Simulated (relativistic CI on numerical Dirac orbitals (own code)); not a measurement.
Electric-dipole transitions in Pa20+

Calculated at this level of theory: Dirac-Coulomb-Breit CI, separate exchange-only KLI orbitals for each configuration, a model potential for QED, unscaled Slater integrals (own radial code, finite nucleus).

CI space (outside the closed core [Kr] 4d10 4f14): 5s2.5p6.5d3, 5s2.5p6.5d2.5f, 5s2.5p5.5d4, 5s2.5p6.5d2.6s, 5s2.5p6.5d2.5g, 5s.5p6.5d4, 5s2.5p5.5d3.5f, 5s2.5p6.5d2.6p, 5s2.5p6.5d.5f.6s, 5s2.5p6.5d.6s.6p, 5s2.5p6.5d2.6d, 5s.5p6.5d3.5f, 5s2.5p5.5d3.5g, 5s2.5p5.5d3.6s, 5s2.5p6.5d2.7s, 5s2.5p6.5d.5f.5g, 5s2.5p6.5d2.6f, 5s.5p6.5d3.5g, 5s2.5p6.5d2.7p, 5s2.5p6.5d.5g.6p, 5s2.5p6.5d2.7d, 5s2.5p6.5d2.6g, 5s2.5p6.5d2.8s, 5s2.5p6.5d.5f2, 5s2.5p6.5f3, 5s2.5p6.5f2.6s, 5s2.5p6.5f2.5g, 5s2.5p5.5d.5f3, 5s2.5p6.5d.6s2, 5s2.5p6.5f.6s2, 5s2.5p6.5g.6s2, 5s2.5p5.5d.5f.6s2, 5s2.5p6.5d.6p2, 5s2.5p6.5f.6p2, 5s2.5p6.6s.6p2, 5s2.5p6.5g.6p2, 5s2.5p5.5d.5f.6p2. Double excitations out of closed p, d and f shells are left out; levels of such configurations are missing from the list, as are those of other unlisted configurations, and high levels can miss mixing partners. These lack a partner that the ground configuration has and come out too high: 5s2.5p6.5d2.6p, 5s2.5p6.5d2.6d, 5s.5p6.5d3.5f, 5s2.5p5.5d3.5g, 5s2.5p5.5d3.6s.

```tsv
λ vac (nm)	Lower	Upper	A (s⁻¹)	log gf	S velocity/length
7.1187	5s2.5p6.5d3 2G_7/2 [4]	5s2.5p5.5d4 4D°_5/2 [297]	7.84e+11	0.55	0.82
7.1822	5s2.5p6.5d3 2H_9/2 [5]	5s2.5p5.5d4 2F°_7/2 [292]	1.27e+12	0.90	0.84
7.2064	5s2.5p6.5d3 4F_9/2 [9]	5s2.5p5.5d4 2H°_11/2 [320]	7.05e+11	0.82	0.79
7.2215	5s2.5p6.5d3 4F_9/2 [9]	5s2.5p5.5d4 4D°_7/2 [318]	1.02e+12	0.81	0.83
7.2970	5s2.5p6.5d3 2F_7/2 [15]	5s2.5p5.5d4 2F°_7/2 [323]	1.65e+12	1.02	0.80
7.2980	5s2.5p6.5d3 2H_11/2 [12]	5s2.5p5.5d4 2H°_11/2 [320]	2.12e+12	1.31	0.77
7.2985	5s2.5p6.5d3 2H_11/2 [12]	5s2.5p5.5d4 2G°_9/2 [319]	1.17e+12	0.97	0.87
7.3177	5s2.5p6.5d3 2D_5/2 [13]	5s2.5p5.5d4 4D°_7/2 [318]	1.34e+12	0.94	0.77
7.3260	5s2.5p6.5d3 4P_5/2 [7]	5s2.5p5.5d4 4D°_5/2 [297]	1.35e+12	0.81	0.74
7.3268	5s2.5p6.5d3 4F_3/2 [1]	5s2.5p5.5d4 4D°_1/2 [253]	2.36e+12	0.58	0.80
7.3722	5s2.5p6.5d3 2G_9/2 [17]	5s2.5p5.5d4 2G°_9/2 [332]	1.32e+12	1.03	0.81
7.3756	5s2.5p6.5d3 2G_9/2 [17]	5s2.5p5.5d4 2F°_7/2 [331]	1.72e+12	1.05	0.86
7.3914	5s2.5p6.5d3 2D_5/2 [19]	5s2.5p5.5d4 2F°_5/2 [339]	1.81e+12	0.95	0.80
7.4004	5s2.5p6.5d3 2G_9/2 [17]	5s2.5p5.5d4 2H°_11/2 [330]	2.18e+12	1.33	0.79
7.4159	5s2.5p6.5d3 2D_5/2 [19]	5s2.5p5.5d4 2F°_7/2 [338]	2.01e+12	1.12	0.80
7.4160	5s2.5p6.5d3 2D_3/2 [18]	5s2.5p5.5d4 2F°_5/2 [336]	1.85e+12	0.96	0.79
7.5800	5s2.5p6.5d3 2H_9/2 [5]	5s2.5p5.5d4 2G°_9/2 [260]	1.68e+12	1.16	0.80
7.5889	5s2.5p6.5d3 4F_5/2 [2]	5s2.5p5.5d4 4D°_3/2 [255]	1.12e+12	0.59	0.82
7.6102	5s2.5p6.5d3 2G_7/2 [4]	5s2.5p5.5d4 4F°_7/2 [259]	9.13e+11	0.80	0.83
7.8257	5s2.5p6.5d3 4F_9/2 [9]	5s2.5p5.5d4 4I°_11/2 [272]	8.81e+11	0.99	0.81
7.8627	5s2.5p6.5d3 4F_9/2 [9]	5s2.5p5.5d4 4G°_9/2 [271]	6.49e+11	0.78	0.79
7.8696	5s2.5p6.5d3 2H_11/2 [12]	5s2.5p5.5d4 2I°_13/2 [281]	1.13e+12	1.17	0.81
7.9174	5s2.5p6.5d3 2D_5/2 [14]	5s2.5p5.5d4 2F°_7/2 [283]	9.04e+11	0.83	0.82
8.5212	5s2.5p6.5d3 4F_3/2 [1]	5s2.5p6.5d2.6p 2D°_3/2 [192]	8.68e+11	0.58	0.82
8.5513	5s2.5p6.5d3 4F_5/2 [2]	5s2.5p6.5d2.6p 4G°_7/2 [211]	4.49e+11	0.60	0.84
8.5533	5s2.5p6.5d3 4F_3/2 [1]	5s2.5p6.5d2.5f 2F°_5/2 [189]	6.80e+11	0.65	0.84
8.5913	5s2.5p6.5d3 4F_5/2 [2]	5s2.5p6.5d2.5f 4D°_5/2 [208]	5.05e+11	0.53	0.82
8.6114	5s2.5p6.5d3 4F_3/2 [1]	5s2.5p6.5d2.5f 4G°_5/2 [185]	1.27e+12	0.93	0.83
8.6292	5s2.5p6.5d3 4F_5/2 [2]	5s2.5p6.5d2.5f 4G°_7/2 [207]	1.00e+12	0.95	0.83
8.6311	5s2.5p6.5d3 4P_5/2 [7]	5s2.5p6.5d2.5f 2G°_7/2 [238]	5.09e+11	0.66	0.87
8.6614	5s2.5p6.5d3 2G_7/2 [4]	5s2.5p6.5d2.5f 4G°_9/2 [214]	1.69e+12	1.28	0.85
8.6616	5s2.5p6.5d3 4P_3/2 [3]	5s2.5p6.5d2.5f 4D°_3/2 [210]	8.11e+11	0.56	0.84
8.6756	5s2.5p6.5d3 2H_9/2 [5]	5s2.5p6.5d2.5f 4G°_9/2 [214]	4.36e+11	0.69	0.80
8.6782	5s2.5p6.5d3 4P_3/2 [3]	5s2.5p6.5d2.5f 4D°_5/2 [208]	5.48e+11	0.57	0.86
8.6818	5s2.5p6.5d3 2H_9/2 [5]	5s2.5p6.5d2.5f 2H°_11/2 [212]	2.17e+12	1.47	0.87
8.6827	5s2.5p6.5d3 4F_5/2 [2]	5s2.5p6.5d2.5f 2D°_5/2 [204]	7.28e+11	0.69	0.85
8.7615	5s2.5p6.5d3 2G_7/2 [4]	5s2.5p6.5d2.5f 4G°_7/2 [207]	7.13e+11	0.82	0.82
8.8499	5s2.5p6.5d3 4F_3/2 [1]	5s2.5p6.5d2.5f 4F°_3/2 [168]	8.55e+11	0.60	0.87
8.9286	5s2.5p6.5d3 4F_7/2 [8]	5s2.5p6.5d2.5f 2H°_9/2 [227]	5.59e+11	0.82	0.86
8.9960	5s2.5p6.5d3 2H_11/2 [12]	5s2.5p6.5d2.5f 2I°_13/2 [235]	1.38e+12	1.37	0.93
9.0154	5s2.5p6.5d3 4F_9/2 [9]	5s2.5p6.5d2.5f 4G°_11/2 [225]	6.41e+11	0.97	0.89
9.0898	5s2.5p6.5d3 2F_7/2 [15]	5s2.5p6.5d2.5f 2G°_9/2 [240]	1.06e+12	1.12	0.90
9.4709	5s2.5p6.5d3 2H_9/2 [5]	5s2.5p6.5d2.5f 2G°_9/2 [172]	2.92e+11	0.59	0.83
9.5085	5s2.5p6.5d3 2G_9/2 [17]	5s2.5p6.5d2.5f 2H°_11/2 [236]	5.74e+11	0.97	0.99
9.7443	5s2.5p6.5d3 2G_9/2 [17]	5s2.5p6.5d2.5f 2G°_9/2 [220]	5.81e+11	0.92	0.88
```

Terms are leading LS components. Brackets give the number of a level in order of energy, since labels repeat. The list gives strong lines, with weight on those to low levels, among the lowest 400 of 9237 levels, so that lines to higher ones, which can be the strongest, are missing. Levels whose partners in the same complex of configurations lie outside the list can be far off, and so can their lines. Rates are taken at the computed energies, electric ones in the length gauge. A velocity-to-length ratio far from 1 marks an uncertain rate.

At this charge energies of transitions that change n are usually good to better than 1 %, and those within a shell (Δn = 0) to a few per cent. Terms inside the open d or f shell come out 10 to 20 % too wide with unscaled integrals.

LS names give the leading component of a level, which can be under half, so a name can repeat, a term be missing and a line seem to break the LS rules.

The calculation behind this took 22 s on one thread of Arm Neoverse N1. The host was shared with other jobs.
